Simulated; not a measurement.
Program: an electronic-structure code.

Input:

```yaml
crystal:
  periodic: [false, false, false]
  atoms:
    - { symbol: Sn, position_ang: [0.393755, -0.082806, -0.067732] }
    - { symbol: Cl, position_ang: [1.120861, 0.113916, 2.150615] }
    - { symbol: H, position_ang: [1.78483, 0.201166, -1.019671] }
    - { symbol: H, position_ang: [-0.81387, 1.11241, -0.273251] }
    - { symbol: H, position_ang: [-0.217852, -1.670161, -0.221467] }
    - { symbol: Si, position_ang: [-3.167611, 0.065927, 1.338183] }
    - { symbol: H, position_ang: [-3.115341, -0.710745, 0.059255] }
    - { symbol: H, position_ang: [-4.303988, -0.43008, 2.173288] }
    - { symbol: H, position_ang: [-3.363735, 1.515783, 1.024058] }
    - { symbol: H, position_ang: [-1.874549, -0.115409, 2.071924] }
basis:
  gaussian: { orbitals: def2-mTZVP }
hamiltonian:
  xc: lda
neb:
  order_check: false
  images: 9
  f_tol: 0.5
  max_iterations: 8
  final_atoms:
    - { symbol: Sn, position: [-0.48258893, 0.04058117, -0.43447082] }
    - { symbol: Cl, position: [0.18788525, -0.75571619, 3.12231071] }
    - { symbol: H, position: [0.66133074, 1.1323629, 0.21414902] }
    - { symbol: H, position: [-0.73482825, 0.41676843, -2.09016693] }
    - { symbol: H, position: [0.09568513, -1.56355362, -0.31369105] }
    - { symbol: Si, position: [-2.70672101, 0.26785268, 0.77008861] }
    - { symbol: H, position: [-3.74158508, -0.66717154, 0.22471344] }
    - { symbol: H, position: [-2.5493729, -0.08342265, 2.23535091] }
    - { symbol: H, position: [-3.23037786, 1.67077041, 0.7294835] }
    - { symbol: H, position: [-1.0569271, -0.45847059, 2.77743462] }
  initial_path: idpp
```

Command:

```bash
$ dft run input.yaml --threads 4 --pin off --max-ram 5120MiB --backend cpu --events-out ev --progress --plain --runs-dir out
```

Q: What happens when this is run?

A: The input was rejected before any iteration.

```
Error: 10 input errors — fix all and re-run
  1. invalid value for `neb.final_atoms`: atom 0 takes position alone, and under basis.gaussian position_ang alone
  2. invalid value for `neb.final_atoms`: atom 1 takes position alone, and under basis.gaussian position_ang alone
  3. invalid value for `neb.final_atoms`: atom 2 takes position alone, and under basis.gaussian position_ang alone
  4. invalid value for `neb.final_atoms`: atom 3 takes position alone, and under basis.gaussian position_ang alone
  5. invalid value for `neb.final_atoms`: atom 4 takes position alone, and under basis.gaussian position_ang alone
  6. invalid value for `neb.final_atoms`: atom 5 takes position alone, and under basis.gaussian position_ang alone
  7. invalid value for `neb.final_atoms`: atom 6 takes position alone, and under basis.gaussian position_ang alone
  8. invalid value for `neb.final_atoms`: atom 7 takes position alone, and under basis.gaussian position_ang alone
  9. invalid value for `neb.final_atoms`: atom 8 takes position alone, and under basis.gaussian position_ang alone
 10. invalid value for `neb.final_atoms`: atom 9 takes position alone, and under basis.gaussian position_ang alone
```

Run time: the LDA/def2-mTZVP path search behind this (10 atoms in its input) lasted 0.03 s of wall time on 4 threads of Arm Neoverse V1. The host was shared with other jobs. The program was a development build.
